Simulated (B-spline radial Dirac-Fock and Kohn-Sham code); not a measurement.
**Auger decay of the 3s hole in Pa³⁺**

System: the Pa³⁺ ion, configuration [Rn] 5f2, inside a Watson sphere of charge -3 and radius 2 Å (a model of the Madelung potential; inside it an electron's potential energy is raised by 21.6 eV).

The run's input, task.json:

```json
{"items": [{
  "Z": 91,
  "q": 3,
  "cfg": [[1, 0, 2], [2, 0, 2], [2, 1, 6], [3, 0, 2], [3, 1, 6], [3, 2, 10], [4, 0, 2], [4, 1, 6], [4, 2, 10], [4, 3, 14], [5, 0, 2], [5, 1, 6], [5, 2, 10], [5, 3, 2], [6, 0, 2], [6, 1, 6]],
  "A": 231,
  "rrms": 5.6995,
  "watson": [-3, 2.0],
  "do": ["binding", "quiet", "decay"],
  "holes": ["K", "L1", "L2", "L3", "M1", "M2", "M3", "M4", "M5", "N1", "N2", "N3", "N4", "N5", "N6", "N7"]
}]}
```

Command: `python xray_run.py task.json out`

These are calculated numbers from a radial atomic solver; the model is independent-particle rates on relativistic LDA orbitals of the hole state (multipoles up to L = 3, Coulomb Auger matrix elements, transition energies from Dirac-Fock). Kinetic energies are configuration averages from the vacuum level; the two-hole energies are estimated from single-hole states.

```
transition  kinetic energy (eV)  width (meV)  share (%)
   M1-M2O1                14.07          322        1.7
   M1-M2O2                79.87          312        1.6
   M1-M3N3                127.5          889        4.6
   M1-M2O3                131.3          381        2.0
   M1-M2O4                231.1          207        1.1
   M1-M2O5                238.9          271        1.4
   M1-M4N1                312.1          528        2.7
   M1-M3N4                385.8          221        1.1
   M1-M3N5                427.3          525        2.7
   M1-M5N1                479.5          722        3.7
   M1-M3N6                769.9         4160       21.4
   M1-M3N7                781.2         5050       25.9
   M1-M3O1                844.5          234        1.2
   M1-M5N3                863.4          238        1.2
   M1-M3O2                909.8          238        1.2
   M1-M3O3                962.0          197        1.0
   M1-M4N5                996.1          226        1.2
   M1-M5N4               1122.2          259        1.3
   M1-M5N5               1164.6          351        1.8
   M1-M4N6               1342.0          202        1.0
   M1-M4N7               1350.5          189        1.0
   M1-M5N6               1507.0          239        1.2
   M1-M5N7               1519.2          360        1.8
   M1-N1N5               3223.4          199        1.0
```

Coster-Kronig rates are the weakest part of this model and often come out 1.5 to 2.5 times too large. The listed channels hold 85 % of the non-radiative rate. Summed by principal shells, of 19.5 eV in all: MMN 75.2 %, MMO 14.8 %, MNN 6.3 %, MMP 1.8 %, MNO 1.6 %.
